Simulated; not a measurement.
`[CH3][AlH][Se]C` + `[CH3][GeH3]` → `[CH3][GeH2][Se]C` + `[CH3][AlH2]`  (formal exchange of groups at the Se–Al bond)

Computed with an electronic-structure code on PBE0-D4/def2-TZVP structures; ΔE is electronic, products minus reactants. CCSD(T)/CBS is the MP2 limit (def2-TZVPP, def2-QZVPP) plus CCSD(T) − MP2 in def2-TZVPP, frozen cores. This one scheme is used for every species. DFT in def2-TZVPP. B3LYP here is the variant with VWN-RPA as its local correlation; programs differ in this. For Ge, Se outer-core shells are correlated without core-valence functions, which leaves a few kJ/mol of doubt a bond. Scalar relativity is left out up to krypton. One conformer a species, not always the lowest.

`[CH3][AlH][Se]C`:

Cartesian coordinates in Å:
```
C -1.704 -0.348 0.156
Al -0.688 1.268 0.553
Se 1.595 1.352 0.196
C 1.913 -0.473 -0.457
H -2.060 -0.326 -0.880
H -1.112 -1.258 0.275
H -2.587 -0.427 0.795
H -1.328 2.609 1.104
H 1.208 -0.728 -1.245
H 2.924 -0.487 -0.859
H 1.838 -1.183 0.363
```

`[CH3][GeH3]`:

```xyz
8

C    -0.591    0.759   -0.386
Ge    0.523   -0.672    0.341
H    -0.920    0.506   -1.394
H    -1.470    0.909    0.241
H    -0.028    1.692   -0.426
H    -0.267   -1.992    0.396
H     0.986   -0.320    1.767
H     1.768   -0.883   -0.539
```

`[CH3][GeH2][Se]C`:

Z-matrix (Å, degrees):
```
C
Ge 1 1.952
H 1 1.091 2 110.3
H 1 1.092 2 110.1 3 119.8
H 1 1.090 2 109.8 3 -120.0
Se 2 2.351 1 111.3 3 60.8
H 2 1.543 1 110.1 3 -59.5
H 2 1.538 1 111.3 3 178.3
C 6 1.957 2 96.8 1 -65.9
H 9 1.089 6 106.4 2 -176.7
H 9 1.088 6 110.8 2 64.7
H 9 1.089 6 110.3 2 -58.1
```

`[CH3][AlH2]`:

Z-matrix (Å, degrees):
```
C
Al 1 1.950
H 1 1.093 2 112.5
H 1 1.093 2 112.6 3 123.1
H 1 1.097 2 109.5 3 -118.4
H 2 1.590 1 120.6 3 29.8
H 2 1.590 1 120.6 3 -151.5
```

(1) Is it downhill or uphill in electronic energy at CCSD(T)/CBS, and by how much? (Estimate.)

(2) What do these levels give: LDA (SPW92), B3LYP-D4, ωB97X-V, MP2/def2-TZVPP, HF/def2-QZVPP, MP2/def2-QZVPP? (Estimate.)

Largest T1 diagnostic among the species: 0.010.

Answers

(1) Computed: Uphill: ΔE = +66.4 kJ/mol.

(2) Computed: LDA (SPW92) 70.7, B3LYP-D4 62.7, ωB97X-V 63.3, MP2/def2-TZVPP 64.0, HF/def2-QZVPP 64.3, MP2/def2-QZVPP 64.7 kJ/mol.

At CCSD(T), def2-SVP lies +3.6 kJ/mol from the extrapolated value and def2-TZVPP −1.0 kJ/mol. Leaving LDA and LC-ωPBE aside and taking each functional with its dispersion term where it has one, the values, not all of them listed here, spread over 8.2 kJ/mol, from B97M-V to r2SCAN-D4. LDA lies +3.6 kJ/mol from PBE without D4.

Wall-clock times of runs on species here (7 to 12 atoms): CCSD(T)/def2-SVP single point (4 runs), 0.55 to 7 s each on 2 to 4 threads, plus one NVIDIA H100 GPU for one of the runs; r2SCAN-D4/def2-TZVPP single point (4 runs), 2.3 to 11 s each on 2 to 4 threads; LC-wPBE/def2-TZVPP single point, 6.5 s on 2 threads; MP2/def2-QZVPP single point (3 runs), 6.5 to 38 s each on 2 to 4 threads, plus one NVIDIA H100 GPU for one of the runs; PBE0-D4/def2-TZVP relaxation (4 runs), 4.3 s to 1.9 min each on 2 to 4 threads; CCSD(T)/def2-QZVPP single point, 6.2 min on 2 threads. The processor was Arm Neoverse V1 (where recorded). Some hosts and some GPUs were shared with other jobs. The program was a development build.
